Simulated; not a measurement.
Q: Isoelectronic series with 50 electrons, each ion in its NIST ground configuration. Method: Dirac Kohn-Sham, LDA (Slater exchange, Perdew-Wang correlation), spin-unpolarised, spherical densities, point nucleus; open shells are shared between the two j in proportion to 2j + 1; computed with a radial shooting solver on a logarithmic mesh with Libxc functionals. Total energies (hartree) and mean radii <r> (bohr) (* marks an orbital that is empty in some or all of the ions):

| ion | configuration | E (hartree) | 5p3/2* | 5p1/2* | 5s1/2* |
|---|---|---|---|---|---|
| Sn | [Kr] 4d10 5s2 5p2 | -6173.66314 | 3.273 | 3.115 | 2.384 |
| Dy16+ | [Kr] 4d10 4f4 | -12075.1685 | 1.117 | 1.077 | 1.035 |
| W24+ | [Kr] 4d10 4f4 | -15908.5603 | 0.8749 | 0.8370 | 0.8169 |
| Pb32+ | [Kr] 4d10 4f4 | -20388.3264 | 0.7218 | 0.6838 | 0.6734 |
| Th40+ | [Kr] 4d10 4f4 | -25582.2973 | 0.6149 | 0.5755 | 0.5702 |
| Cf48+ | [Kr] 4d10 4f4 | -31588.4028 | 0.5355 | 0.4935 | 0.4913 |

Estimate the row of Ce8+ ([Kr] 4d10 5s2 5p2).

A: E (hartree) -8842.9642; 5p3/2* 1.512; 5p1/2* 1.465; 5s1/2* 1.371.

Time and hardware: 7 timed runs behind this needed 0.12 to 0.15 s of wall time each (median 0.14 s), on one thread (processor not recorded).
